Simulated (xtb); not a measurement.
Al(GeH3)(Me)2 (C2H9AlGe), SMILES [CH3][Al]([CH3])[GeH3]. All values are semi-empirical tight-binding results from xtb (GFN2-xTB unless named), good for trends rather than for accurate numbers. Geometry optimised at GFN2-xTB.

For metal compounds this method's bond lengths and energies can be far off.

Computed properties:
```json
{
  "orbital_gap": "4.09 eV",
  "zero_point_energy": "55.3 kcal/mol",
  "G − E(el) at 298.15 K (modified RRHO)": "32.0 kcal/mol"
}
```
